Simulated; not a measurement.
The numbers below are computed, except where a source is named.
Species: Ir2+. Configuration: [Kr] 4d10 4f14 5s2 5p(1/2: 2, 3/2: 3) 5d(3/2: 4, 5/2: 4) (not the ground configuration).

Code: a radial shooting solver on a logarithmic mesh with Libxc functionals. Model: Dirac Kohn-Sham, relativistic LDA (MacDonald-Vosko exchange, VWN5 correlation), spin-unpolarised, spherical densities, finite nucleus; Fermi nuclear charge, rms radius 5.4032 fm.

Energy parts (Ry):
| part | energy |
|---|---|
| total | -35612.5982 |
| kinetic | 40399.9924 |
| electron-nucleus | -89198.2604 |
| Hartree | 13789.6774 |
| exchange-correlation | -604.0076 |

Orbitals (lengths in bohr, moments of r in powers of bohr):
| orbital | occ. | eigenvalue (Ry) | <r^2> |
|---|---|---|---|
| 1s1/2 | 2 | -5546.686 | 0.0004234 |
| 2s1/2 | 2 | -972.0653 | 0.006411 |
| 2p1/2 | 2 | -932.2900 | 0.004549 |
| 2p3/2 | 4 | -814.2456 | 0.005738 |
| 3s1/2 | 2 | -228.5849 | 0.04169 |
| 3p1/2 | 2 | -210.5589 | 0.03805 |
| 3p3/2 | 4 | -184.6874 | 0.04452 |
| 3d3/2 | 4 | -154.2919 | 0.03423 |
| 3d5/2 | 6 | -148.6674 | 0.03600 |
| 4s1/2 | 2 | -49.86793 | 0.2037 |
| 4p1/2 | 2 | -42.22779 | 0.2084 |
| 4p3/2 | 4 | -36.08790 | 0.2423 |
| 4d3/2 | 4 | -23.47737 | 0.2585 |
| 4d5/2 | 6 | -22.33124 | 0.2708 |
| 5s1/2 | 2 | -8.60292 | 1.073 |
| 4f5/2 | 6 | -6.21508 | 0.3440 |
| 5p1/2 | 2 | -6.17600 | 1.272 |
| 4f7/2 | 8 | -5.98517 | 0.3542 |
| 5p3/2 | 3 | -5.16391 | 1.518 |
| 5d3/2 | 4 | -1.94358 | 2.876 |
| 5d5/2 | 4 | -1.84221 | 3.076 |

The highest occupied level is 5d5/2 at -25.065 eV. The electron density at the nucleus is 1.793e+06 e/bohr^3.

Timing: the run behind this took 0.21 s (wall time) on one thread (processor not recorded).
